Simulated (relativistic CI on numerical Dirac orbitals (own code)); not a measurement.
## Forbidden transitions in Rg58+

Computed by Dirac-Coulomb-Breit CI, separate exchange-only KLI orbitals for each configuration, model QED, unscaled Slater integrals (own radial code, finite nucleus).

Configuration list (outside the closed core [Ar] 3d10 4p6 4d10): 4s²4f⁷, 4s²4f⁶5s, 4s²4f⁵5s², 4s4f⁸, 4f⁹, 4f⁷5s². Levels of other configurations are missing.

```
λ vac (Å)                Lower                Upper  Type   A (s⁻¹)        gf  Branching (%)
   179.13    4s²4f⁷ ⁴D°7/2 [1]   4s²4f⁷ ²F°5/2 [20]    M1  1.28e+04  3.70e-07           23.5
   225.75    4s²4f⁷ ⁴D°7/2 [1]   4s²4f⁷ ²G°7/2 [15]    M1  8.29e+03  5.07e-07           42.0
   238.66    4s²4f⁷ ⁴D°7/2 [1]   4s²4f⁷ ⁴D°5/2 [13]    M1  3.35e+04  1.71e-06           63.8
   267.87    4s²4f⁷ ⁴D°7/2 [1]    4s²4f⁷ ²G°9/2 [9]    M1  4.18e+04  4.50e-06           96.5
   277.24    4s²4f⁷ ⁶P°7/2 [2]   4s²4f⁷ ⁶P°5/2 [23]    M1  6.28e+05  4.34e-05           41.7
   283.84    4s²4f⁷ ⁴D°7/2 [1]    4s²4f⁷ ²F°7/2 [7]    M1  3.28e+04  3.17e-06           65.9
   295.14    4s²4f⁷ ⁶P°7/2 [2]   4s²4f⁷ ⁶D°9/2 [21]    M1  3.52e+05  4.60e-05           36.4
   320.10    4s²4f⁷ ⁶P°7/2 [2]   4s²4f⁷ ²F°5/2 [20]    M1  1.26e+04  1.16e-06           23.0
   321.96    4s²4f⁷ ⁴D°7/2 [1]    4s²4f⁷ ⁴F°5/2 [4]    M1  9.02e+05  8.41e-05          100.0
   324.66    4s²4f⁷ ⁴D°7/2 [1]    4s²4f⁷ ⁴H°9/2 [3]    M1  4.71e+05  7.45e-05           99.4
   332.53    4s²4f⁷ ⁴H°9/2 [3]  4s²4f⁷ ⁶I°11/2 [24]    M1  4.44e+05  8.83e-05           67.0
   337.91    4s²4f⁷ ⁴F°5/2 [4]   4s²4f⁷ ⁶P°5/2 [23]    M1  7.27e+05  7.47e-05           48.2
   348.12    4s²4f⁷ ⁶P°7/2 [2]   4s²4f⁷ ⁸S°7/2 [19]    M1  1.40e+06  2.03e-04           95.6
   361.47    4s²4f⁷ ⁴H°9/2 [3]   4s²4f⁷ ⁶D°9/2 [21]    M1  4.24e+05  8.31e-05           43.8
   365.20   4s²4f⁷ ⁴K°17/2 [5]  4s²4f⁷ ⁶I°17/2 [22]    M1  6.30e+05  2.27e-04           96.1
   393.36    4s²4f⁷ ²F°7/2 [7]   4s²4f⁷ ⁶P°5/2 [23]    M1  1.19e+05  1.65e-05            7.9
   395.57   4s²4f⁷ ²I°13/2 [8]  4s²4f⁷ ⁶I°11/2 [24]    M1  1.35e+05  3.81e-05           20.4
   403.80    4s²4f⁷ ⁴F°5/2 [4]   4s²4f⁷ ²F°5/2 [20]    M1  1.44e+04  2.12e-06           26.5
   406.78    4s²4f⁷ ⁴D°7/2 [1]    4s²4f⁷ ⁶P°7/2 [2]    M1  6.82e+05  1.35e-04          100.0
   424.77    4s²4f⁷ ²G°9/2 [9]  4s²4f⁷ ⁶I°11/2 [24]    M1  7.01e+04  2.28e-05           10.6
   424.78   4s²4f⁷ ²H°11/2 [6]   4s²4f⁷ ⁶D°9/2 [21]    M1  9.71e+04  2.63e-05           10.0
   430.40    4s²4f⁷ ²F°7/2 [7]   4s²4f⁷ ⁶D°9/2 [21]    M1  8.48e+04  2.36e-05            8.8
   444.28    4s²4f⁷ ⁴H°9/2 [3]   4s²4f⁷ ⁸S°7/2 [19]    M1  5.27e+04  1.25e-05            3.6
   476.62  4s²4f⁷ ⁴I°15/2 [11]  4s²4f⁷ ⁶I°17/2 [22]    M1  2.56e+04  1.57e-05            3.9
   485.61    4s²4f⁷ ²F°7/2 [7]   4s²4f⁷ ²F°5/2 [20]    M1  7.65e+03  1.62e-06           14.0
   507.26    4s²4f⁷ ⁶P°7/2 [2]   4s²4f⁷ ²G°7/2 [15]    M1  8.42e+03  2.60e-06           42.7
   577.48    4s²4f⁷ ⁶P°7/2 [2]   4s²4f⁷ ⁴D°5/2 [13]    M1  7.91e+03  2.37e-06           15.1
   665.03    4s²4f⁷ ⁴F°5/2 [4]   4s²4f⁷ ⁴D°3/2 [16]    M1  1.71e+04  4.53e-06           89.9
   922.44    4s²4f⁷ ⁴F°5/2 [4]   4s²4f⁷ ⁴D°5/2 [13]    M1  9.94e+03  7.61e-06           19.0
   939.14    4s²4f⁷ ⁶P°7/2 [2]    4s²4f⁷ ²F°7/2 [7]    M1  1.62e+04  1.71e-05           32.5
```

Terms are leading LS components. Brackets give the number of a level in order of energy, since labels repeat. The list gives strong lines, with weight on those to low levels, among the lowest 200 of 2202 levels, so that lines to higher ones, which can be the strongest, are missing. Levels whose partners in the same complex of configurations lie outside the list can be far off, and so can their lines. Rates are taken at the computed energies, electric ones in the length gauge.

At this charge energies of transitions that change n are usually good to better than 1 %, and those within a shell (Δn = 0) to a few per cent.

LS names give the leading component of a level, which can be under half, so a name can repeat, a term be missing and a line seem to break the LS rules.

The calculation behind this needed 0.69 s of wall time on one thread (processor not recorded).
